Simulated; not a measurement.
An input meant for (KOH)2 ring (K₂O₂H₂) (charge 0, singlet).

```yaml
crystal:
  periodic: [false, false, false]
  atoms:
    - {symbol: K, position_ang: [1.236092, 1.164196, 0.351207]}
    - {symbol: O, position_ang: [0.009434, -0.512285, 1.659083]}
    - {symbol: K, position_ang: [-1.231670, -1.167443, -0.352303]}
    - {symbol: O, position_ang: [-0.006958, 0.510653, -1.659580]}
    - {symbol: H, position_ang: [0.015011, -0.784734, 2.575575]}
    - {symbol: H, position_ang: [-0.021899, 0.789623, -2.573983]}
basis:
  gaussian: {orbitals: 6-31G, final_grid: {core_spheres: 5, valence_spheres: 4, degree: 11}}
magnetization: {spin_polarized: true, initial_magnetization: 1}
hamiltonian: {xc: {name: HF}}
correlation: {method: rpa}
scf: {omitted_lower_state_checks: [starts]}
```

```sh
$ dft run in.yaml --threads 4 --pin off --events-out ev --progress --plain --max-ram 3916MiB
```

Output, abridged:

```
Error: a molecule whose nuclei and cores have a total charge of 56 cannot have a net charge of 0 together with 1 unpaired electrons
```

What is wrong with this run?

The number of unpaired electrons doesn't fit the electron count. The input was rejected before any iteration.

Time and hardware: the calculation behind this (6 atoms in its input) lasted 0.05 s of wall time on 4 threads of Arm Neoverse V1. The host was shared, so the time is rough. The program was a development build.
